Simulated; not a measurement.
Reactions of FH5OSSi2 (`O[SiH](F)[SiH2]S`).

Calculated with an electronic-structure code (gas phase, PBE0-D4/def2-TZVP geometries, no zero-point term in ΔE). CCSD(T)/CBS adds triple-zeta CCSD(T) − MP2 to the extrapolated MP2 energy (def2 sets, frozen cores). This one scheme is used for every species. def2 core potentials past Kr. For I, Sb, Te outer-core shells are correlated without core-valence functions, which leaves a few kJ/mol of doubt a bond. One conformer a species, not always the lowest.

| reaction | CCSD/CBS(def2) (kcal/mol) | CCSD(T)/CBS(def2) (kcal/mol) |
| --- | --- | --- |
| `O[SiH](F)[SiH2]S` + `C[SiH2]O` → `O[SiH2]C[SiH2]S` + `O[SiH2]F` | -4.3 | -4.0 |
| `O[SiH](F)[SiH2]S` + H₂Te → `O[SiH](F)[TeH]` + `[SiH3]S` | -16.2 | -15.9 |
| `O[SiH](F)[SiH2]S` → `O[SiH2]F` + `[SiH]S` | 36.1 | 36.8 |
| `O[SiH](F)[SiH2]S` + CH₃SH → `CS[SiH2]S` + `O[SiH2]F` | -18.1 | -18.1 |
| `O[SiH](F)[SiH2]S` + HI → `O[SiH](F)[SiH2]I` + H₂S | -8.5 | -8.3 |
| `O[SiH](F)[SiH2]S` + H₂ → `O[SiH2]F` + `[SiH3]S` | -7.9 | -6.2 |
| `O[SiH](F)[SiH2]S` + `[OH][SbH][OH]` → `[OH][Sb]([OH])[SiH2]S` + `O[SiH2]F` | -10.0 | -10.4 |
| `O[SiH](F)[SiH2]S` + `C=N` → `C=N[SiH](O)F` + `[SiH3]S` | -15.6 | -14.8 |
| `O[SiH](F)[SiH2]S` + `BO` → `BO[SiH2]S` + `O[SiH2]F` | -24.8 | -23.8 |
| `O[SiH](F)[SiH2]S` + CH₄ → `C[SiH](F)[SiH2]S` + H₂O | 26.4 | 26.3 |

Largest T1 diagnostic: 0.016, for `[SiH]S`.

Wall-clock times of runs on species here (2 to 13 atoms): PBE0-D4/def2-TZVP relaxation (23 runs), 0.15 s to 6.6 min each; PBE0-D4/def2-TZVP vibrational analysis (20 runs), 0.15 s to 6.1 min each. They ran on 2 to 4 threads of various AMD EPYC, Arm Neoverse and Intel Xeon processors (where recorded). Some hosts were shared, so the times are rough. The program was a development build.
